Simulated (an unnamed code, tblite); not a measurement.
Removing an electron: Cu(CNMe)(NH2) (C₂H₅CuN₂). The state is a singlet with charge 0. Geometry: r2SCAN-D4/def2-SVP. The unnamed code, gas phase; energy differences of separate SCF runs; the oxidised species was run as a doublet alone.

```xyz
10

Cu    0.644    1.519    0.361
C    -0.064   -0.051   -0.084
N    -0.521   -1.105   -0.350
C    -1.070   -2.353   -0.687
H    -0.338   -3.156   -0.504
H    -1.357   -2.374   -1.751
H    -1.965   -2.550   -0.078
N     1.346    3.121    0.781
H     0.974    3.674    1.551
H     2.352    3.277    0.761
```

The xTB rows come from tblite.

Estimate orbital energies and vertical ionisation energies at: GFN1-xTB; PBE-D4/def2-TZVP; r2SCAN-D4/def2-TZVP; PBE0-D4/def2-TZVP.


| level | −HOMO (eV) | vertical IE (eV) | −LUMO (eV) | HOMO–LUMO gap (eV) |
| --- | --- | --- | --- | --- |
| GFN1-xTB | 9.22 | 12.38 | 7.45 | 1.77 |
| PBE-D4/def2-TZVP | 3.96 | 7.17 | 1.66 | 2.30 |
| r2SCAN-D4/def2-TZVP | 4.13 | 7.04 | 1.49 | 2.64 |
| PBE0-D4/def2-TZVP | 4.98 | 7.00 | 0.78 | 4.20 |

 Raw xTB energy differences between charge states are shifted by several eV; the methods need an empirical correction for them.

The unnamed code was a development build.
